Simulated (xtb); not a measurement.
Sb, doublet (a state made from the parent by changing its charge; the spin is typed, not shown lowest); GFN1-xTB run with xtb.

The xtb input:
```
$ xtb mol.xyz --gfn 1 --chrg 0 --uhf 1 --json

# file mol.xyz
1

Sb     0.00000000     0.00000000     0.00000000
```

Question: Predict the main parts of the log of this xtb run.

Answer: 
```
   ID    Z sym.   atoms
    1   51 Sb     1

           -------------------------------------------------
          |                Calculation Setup                |
           -------------------------------------------------

           -------------------------------------------------
          |                 G F N 1 - x T B                 |
           -------------------------------------------------

          ...................................................
          :                      SETUP                      :
          :.................................................:
          :  # basis functions                  10          :
          :  # atomic orbitals                   9          :
          :  # shells                            3          :
          :  # electrons                         5          :
          :  # halogen bonds                     0          :
          :  max. iterations                   250          :
          :  Hamiltonian                  GFN1-xTB          :
          :  restarted?                      false          :
          :  GBSA solvation                  false          :
          :  PC potential                    false          :
          :  electronic temp.          300.0000000     K    :
          :  accuracy                    1.0000000          :
          :  -> integral cutoff          0.2500000E+02      :
          :  -> integral neglect         0.1000000E-07      :
          :  -> SCF convergence          0.1000000E-05 Eh   :
          :  -> wf. convergence          0.2000000E-04 e    :
          :  Broyden damping             0.4000000          :
          :  net charge                          0          :
          :  unpaired electrons                  1          :
          ...................................................

 iter      E             dE          RMSdq      gap      omega  full diag
   1     -2.3522451 -0.235225E+01  0.000E+00    0.00       0.0  T
   2     -2.3522451  0.000000E+00  0.000E+00    0.00       0.0  T
   3     -2.3522451  0.000000E+00  0.000E+00    0.00       0.0  T

   *** convergence criteria satisfied after 3 iterations ***

         :::::::::::::::::::::::::::::::::::::::::::::::::::::
         ::                     SUMMARY                     ::
         :::::::::::::::::::::::::::::::::::::::::::::::::::::
         :: total energy              -2.352245090422 Eh    ::
         :: gradient norm              0.000000000000 Eh/a0 ::
[...]
         :: dispersion energy          0.000000000000 Eh    ::
         :: halogen bond corr.         0.000000000000 Eh    ::
         :: add. restraining           0.000000000000 Eh    ::
         :: total charge               0.000000000000 e     ::
         :::::::::::::::::::::::::::::::::::::::::::::::::::::

           -------------------------------------------------
          |                Property Printout                |
           -------------------------------------------------

    * Orbital Energies and Occupations

         #    Occupation            Energy/Eh            Energy/eV
      -------------------------------------------------------------
         1        2.0000           -0.7588929             -20.6505
         2        1.0000           -0.2769436              -7.5360
         3        1.0000           -0.2769436              -7.5360 (HOMO)
         4        1.0000           -0.2769436              -7.5360 (LUMO)
         5                         -0.0803298              -2.1859
         6                         -0.0803298              -2.1859
         7                         -0.0803298              -2.1859
         8                         -0.0803298              -2.1859
         9                         -0.0803298              -2.1859
      -------------------------------------------------------------
                  HL-Gap            0.0000000 Eh            0.0000 eV
             Fermi-level           -0.2769436 Eh           -7.5360 eV

  Mulliken/CM5 charges         n(s)   n(p)   n(d)
     1Sb    0.00000  0.00000   2.000  3.000  0.000

Wiberg/Mayer (AO) data.
largest (>0.10) Wiberg bond orders for each atom

 ---------------------------------------------------------------------------
     #   Z sym  total        # sym  WBO       # sym  WBO       # sym  WBO
 ---------------------------------------------------------------------------
     1  51 Sb   0.000
 ---------------------------------------------------------------------------

 dipole moment from electron density (au)
     X       Y       Z
   0.0000   0.0000   0.0000  total (Debye):    0.000

           -------------------------------------------------
          | TOTAL ENERGY               -2.352245090422 Eh   |
          | GRADIENT NORM               0.000000000000 Eh/α |
          | HOMO-LUMO GAP               0.000000000000 eV   |
           -------------------------------------------------

normal termination of xtb
```
